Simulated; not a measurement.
Isoelectronic series with 7 electrons, all held in the configuration [He] 2s2 2p3, which need not be the ground one along the series. Calculated with a radial shooting solver on a logarithmic mesh with Libxc functionals: Dirac Kohn-Sham, PBEsol, spin-unpolarised, spherical densities, point nucleus; open shells are shared between the two j in proportion to 2j + 1. Total energies (hartree) and mean radii <r> (bohr):

ion,E (hartree),2p3/2,2p1/2,2s1/2,1s1/2
Cf91+,-17674.4685,0.05028,0.03981,0.04984,0.01234
Fm93+,-18570.0351,0.04914,0.03837,0.04820,0.01194
No95+,-19503.8122,0.04804,0.03696,0.04660,0.01155
Rf97+,-20478.5100,0.04698,0.03558,0.04504,0.01116
Sg99+,-21497.2508,0.04596,0.03424,0.04351,0.01079
Hs101+,-22563.6625,0.04498,0.03291,0.04202,0.01042
Ds103+,-23682.0014,0.04403,0.03161,0.04055,0.01006
Cn105+,-24857.3169,0.04311,0.03032,0.03910,0.009695
Fl107+,-26095.6764,0.04223,0.02905,0.03768,0.009338
Lv109+,-27404.4797,0.04138,0.02779,0.03626,0.008982

Time and hardware: 10 timed runs behind this needed 0.05 to 0.06 s of wall time each (median 0.06 s), on one thread (processor not recorded).
